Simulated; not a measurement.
Values are calculated unless marked as measured or tabulated.
Bh2+, configuration [Hg] 5f14 6p5.75 6d4 7s1.25 (fractional occupations, a model configuration). Code: a radial shooting solver on a logarithmic mesh with Libxc functionals. Model: Dirac Kohn-Sham, PBEsol, spin-unpolarised, spherical densities, finite nucleus; open shells are shared between the two j in proportion to 2j + 1; Fermi nuclear charge, rms radius 5.97 fm (estimated from 0.836 A^(1/3) + 0.57 fm).

Normalised radial functions P(r) = r R(r) (large component), r in bohr:

| r | 5f7/2 | 7s1/2 | 6d5/2 |
|---|---|---|---|
| 0.001385 | 0.0000 | 0.0535 | 0.0000 |
| 0.002203 | 0.0000 | 0.0628 | 0.0001 |
| 0.003504 | 0.0000 | 0.0668 | 0.0003 |
| 0.005573 | 0.0000 | 0.0581 | 0.0012 |
| 0.008864 | 0.0002 | 0.0273 | 0.0042 |
| 0.0141 | 0.0012 | -0.0290 | 0.0136 |
| 0.02242 | 0.0060 | -0.0867 | 0.0389 |
| 0.03566 | 0.0271 | -0.0768 | 0.0936 |
| 0.05671 | 0.1028 | 0.0489 | 0.1660 |
| 0.09019 | 0.3016 | 0.1292 | 0.1553 |
| 0.1434 | 0.5958 | -0.0736 | -0.0673 |
| 0.2281 | 0.5777 | -0.1383 | -0.2448 |
| 0.3628 | -0.2167 | 0.2266 | 0.1032 |
| 0.5771 | -1.1094 | -0.0332 | 0.3537 |
| 0.9178 | -1.0328 | -0.3687 | -0.2283 |
| 1.46 | -0.4463 | 0.2884 | -0.7690 |
| 2.322 | -0.0936 | 0.7480 | -0.6380 |
| 3.692 | -0.0074 | 0.3907 | -0.2323 |
| 5.872 | -0.0001 | 0.0556 | -0.0294 |

5f7/2: eigenvalue -53.800 eV, 1 radial node at r = 0.330 bohr, <r> = 0.841 bohr, 90 % of the charge inside 1.29 bohr. 7s1/2: eigenvalue -23.193 eV, 6 radial nodes at r = 0.0113, 0.0489, 0.127, 0.274, 0.563, 1.24 bohr, <r> = 2.56 bohr, 90 % of the charge inside 3.64 bohr. 6d5/2: eigenvalue -21.453 eV, 3 radial nodes at r = 0.129, 0.330, 0.798 bohr, <r> = 2.00 bohr, 90 % of the charge inside 3.00 bohr.

Run time: the run behind this took 0.22 s (wall time) on one thread (processor not recorded).
